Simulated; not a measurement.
Two isomers of C2H4AlBrO: A = `O=[C]([AlH2])CBr`, B = `C[CH]1[O][Al]1[Br]`.

Computed with an electronic-structure code on PBE0-D4/def2-TZVP structures; ΔE is electronic, products minus reactants. CCSD(T)/CBS adds triple-zeta CCSD(T) − MP2 to the extrapolated MP2 energy (def2 sets, frozen cores). DFT in def2-TZVPP. For Br outer-core shells are correlated without core-valence functions, which leaves a few kJ/mol of doubt a bond. Scalar relativity is left out up to krypton. One conformer a species, not always the lowest. Close contacts that the SMILES don't draw, and that count in the energies: Br···Al 2.71 Å in `O=[C]([AlH2])CBr`.

A:

```xyz
9

O     0.3167    0.0453   -2.0782
C     0.1550   -0.0013   -0.8867
Al    0.9700   -1.1464    0.6007
C    -0.8705    0.9810   -0.2760
Br   -0.8408    0.5798    1.6455
H     0.3644   -2.5926    0.8364
H     2.3717   -0.6995    1.1918
H    -1.8851    0.8097   -0.6338
H    -0.5814    2.0240   -0.3997
```

B:

```xyz
9

C     0.571   -1.032   -0.556
C     0.384    0.390   -0.124
O     0.236    0.558    1.356
Al   -1.163    1.174    0.618
Br   -3.103    2.077    1.228
H     0.606   -1.093   -1.647
H    -0.230   -1.687   -0.204
H     1.518   -1.422   -0.165
H     1.180    1.035   -0.503
```

Problem. Which isomer does CCSD(T)/CBS put lower? Give the gap. (Best estimate.)

Solution. The program gave: B, by 201.3 kJ/mol.

Problem. Give E(B) − E(A) in kJ/mol with B2PLYP, CCSD(T)/def2-SVP, CCSD/def2-TZVPP, ωB97M-V, r2SCAN-D4, MP2/def2-TZVPP, HF/def2-TZVPP. (Estimate.)

Solution. The program gave: B2PLYP -203.0, CCSD(T)/def2-SVP -184.0, CCSD/def2-TZVPP -199.8, ωB97M-V -196.7, r2SCAN-D4 -207.7, MP2/def2-TZVPP -214.9, HF/def2-TZVPP -183.1. None reverses the order clearly.

Problem. Does the order hold for the free energy at 298.15 K (harmonic terms from PBE0-D4)? (Estimate.)

Solution. The program gave: Yes: G(B) − G(A) = -175.4 kJ/mol, for one conformer each. Modes under 60 cm⁻¹, often nearly free rotors, make the harmonic entropy too high.

Largest T1 diagnostic: 0.013.

From BLYP to BHLYP (50 % exact exchange), in def2-TZVPP and without D4, E(B) − E(A) moves by −13.6 kJ/mol. Leaving LDA and LC-ωPBE aside and taking each functional with its dispersion term where it has one, the values, not all of them listed here, spread over 31.7 kJ/mol, from r2SCAN0-D4 to revPBE-D4. LDA lies −14.3 kJ/mol from PBE without D4.

Wall-clock times of runs on species here (9 atoms): revPBE-D4/def2-TZVPP single point (2 runs), 2 to 2.4 s each; LC-wPBE/def2-TZVPP single point (2 runs), 2.8 to 3.1 s each; r2SCAN-D4/def2-TZVPP single point (2 runs), 5.5 s each; B97M-V/def2-TZVPP single point (2 runs), 11 to 12 s each; PBE0-D4/def2-TZVP relaxation (2 runs), 30 to 34 s each; CCSD(T)/def2-TZVPP single point (2 runs), 2.8 to 3.4 min each. They ran on 4 threads of Arm Neoverse V1 or Arm Neoverse V2. The hosts were shared, so the times are rough. The program was a development build.
